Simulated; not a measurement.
Values are calculated unless marked as measured or tabulated.
The plutonium ion Pu15+, 79 electrons, occupied as [Xe] 4f14 5d10 6s1 (the NIST ground configuration). Code: a radial shooting solver on a logarithmic mesh with Libxc functionals. Model: Dirac Kohn-Sham, exchange-only PBE, spin-unpolarised, spherical densities, finite nucleus; Fermi nuclear charge, rms radius 5.8948 fm.

Radial electron density D(r) = 4 pi r^2 rho(r):

r (bohr),D(r) (e/bohr)
0.0009349,23.61
0.001237,33.66
0.001637,47.05
0.002165,64.12
0.002865,84.56
0.003821,107.5
0.005056,128.5
0.00669,143.3
0.008852,147.5
0.01171,140.6
0.0155,130.6
0.0205,132.1
0.02713,153.7
0.0359,179.1
0.0475,177.7
0.06284,153.3
0.08315,154.3
0.1109,178.0
0.1467,151.3
0.1942,111.3
0.2569,126.1
0.3399,112.9
0.4497,60.27
0.595,41.52
0.7873,31.80
1.042,13.39
1.378,2.993
1.824,0.3425
2.413,0.01326

D(r) has 4 maxima, at r = 0.00850, 0.0408, 0.114, 0.283 bohr, and minima at 0.0175, 0.0720, 0.202 bohr, inside which lie 2.08, 10.89, 30.18 electrons.

Run time: the run behind this took 0.21 s of wall time on one thread (processor not recorded).
